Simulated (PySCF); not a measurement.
These 2 structures share the formula C3H11NOSi. Method used: PySCF 2.14.0, PBE0-D3(BJ)/def2-SVP geometry optimisation, gas phase. One conformer each; no zero-point energy, no entropy. No frequencies were run at this level. Point groups hold within 0.08 Å.

Question: Order them by energy at this level, lowest first, and give relative energies in kJ/mol.
A. `[CH3:1][N:2]([CH3:3])[Si@H:4]([CH3:5])[OH:6]` with C1–N2–Si4–C5 -20°, N2–Si4–O6–H 51°
B. `[CH3:1][O:2][SiH2:3][N:4]([CH3:5])[CH3:6]` with C1–O2–Si3–N4 -176°, O2–Si3–N4–C5 -84°

Answer: A (0.0), B (89.5).

As drawn, the lower has an O–H bond and an Si–C bond, which the higher lacks.

```csv
SMILES,E (Eh),E rel (kJ/mol),dipole (D),point group,"A, B, C (MHz)"
CN(C)[Si@H](C)O,-539.79589,0.0,2.06,C1,"3617, 2325, 1573"
CO[SiH2]N(C)C,-539.76181,89.5,0.11,near Cs,"5722, 1486, 1393"
```

Question: How do the relative energies change in single points at PBE0/pcSseg-1 (no added dispersion term) on the same geometries?

Answer: 
| SMILES | PBE0-D3(BJ)/def2-SVP (kJ/mol) | PBE0/pcSseg-1 (kJ/mol) | shift |
| --- | --- | --- | --- |
| CN(C)[Si@H](C)O | 0.0 | 0.0 | 0.0 |
| CO[SiH2]N(C)C | 89.5 | 92.8 | +3.3 |

Each column counts from its own lowest isomer. The order is unchanged; the largest shift is 3.3 kJ/mol.

Wall time of the runs with 17 atoms in the input: PBE0/pcSseg-1 NMR shielding (2 runs), 18 to 20 s each; PBE0-D3(BJ)/def2-SVP geometry optimisation (2 runs), 90 s to 3.5 min each. They ran on one thread (processor not recorded). The times give a sense of scale, and aren't a controlled comparison.
